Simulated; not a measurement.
Species: No39+. Configuration: [Kr] 4d10 4f14 5s2 5p1.

Calculated with a radial shooting solver on a logarithmic mesh with Libxc functionals: Dirac Kohn-Sham, PBE, spin-unpolarised, spherical densities, point nucleus; open shells are shared between the two j in proportion to 2j + 1.

Energy parts (Ry):
total: -72083.3169
kinetic: 95462.3535
electron-nucleus: -186177.1217
Hartree: 19688.5304
exchange-correlation: -1057.0791

Orbitals (lengths in bohr, moments of r in powers of bohr; <r^-3> diverges for s and p1/2; r(90%) holds 90 % of the orbital's charge):
| orbital | occ. | eigenvalue (Ry) | r(90%) | <r^4> | <r^-3> | small-component weight |
|---|---|---|---|---|---|---|
| 1s1/2 | 2 | -11126.43 | 0.0217 | 1.095e-07 | - | 1.64e-01 |
| 2s1/2 | 2 | -2244.876 | 0.0762 | 0.00001402 | - | 3.95e-02 |
| 2p1/2 | 2 | -2173.462 | 0.0654 | 7.754e-06 | - | 3.96e-02 |
| 2p3/2 | 4 | -1695.333 | 0.0809 | 0.00001794 | 51810 | 3.18e-02 |
| 3s1/2 | 2 | -656.1078 | 0.185 | 0.0004960 | - | 1.38e-02 |
| 3p1/2 | 2 | -624.0866 | 0.177 | 0.0004126 | - | 1.37e-02 |
| 3p3/2 | 4 | -510.4579 | 0.206 | 0.0007554 | 13530 | 1.14e-02 |
| 3d3/2 | 4 | -462.7900 | 0.183 | 0.0004633 | 2436 | 1.13e-02 |
| 3d5/2 | 6 | -441.3060 | 0.191 | 0.0005456 | 1751 | 1.08e-02 |
| 4s1/2 | 2 | -244.3949 | 0.382 | 0.009230 | - | 5.30e-03 |
| 4p1/2 | 2 | -229.5852 | 0.382 | 0.009106 | - | 5.20e-03 |
| 4p3/2 | 4 | -197.6252 | 0.433 | 0.01515 | 3903 | 4.34e-03 |
| 4d3/2 | 4 | -175.0584 | 0.431 | 0.01453 | 680.6 | 4.13e-03 |
| 4d5/2 | 6 | -169.3549 | 0.444 | 0.01651 | 475.8 | 3.94e-03 |
| 4f5/2 | 6 | -139.8442 | 0.427 | 0.01364 | 127.2 | 3.62e-03 |
| 4f7/2 | 8 | -138.1873 | 0.433 | 0.01444 | 117.5 | 3.54e-03 |
| 5s1/2 | 2 | -120.6915 | 0.701 | 0.1076 | - | 2.25e-03 |
| 5p1/2 | 0.333333 | -114.0689 | 0.714 | 0.1151 | - | 2.18e-03 |
| 5p3/2 | 0.666667 | -103.1590 | 0.786 | 0.1700 | 1387 | 1.92e-03 |

The highest occupied level is 5p3/2 at -1403.5 eV. Summed over all electrons, <r^2> = 4.295 bohr^2, which gives a Langevin (diamagnetic) susceptibility term of -3.4 x 10^-6 cm^3/mol. For comparison, the ionisation energy in NIST's Atomic Spectra Database is 1550 eV (theoretical). In exact Kohn-Sham theory the highest level is minus the ionisation energy, but local and semilocal functionals leave it too shallow, through self-interaction and a potential that decays too fast; potentials with the right tail come closer. The density falls to 0.001 e/bohr^3 at r = 1.17 bohr.

Beside tabulated values, note that spin-unpolarised runs miss the spin-polarisation part of the exchange energy of open shells.

Time and hardware: the run behind this took 0.15 s on one thread (processor not recorded).
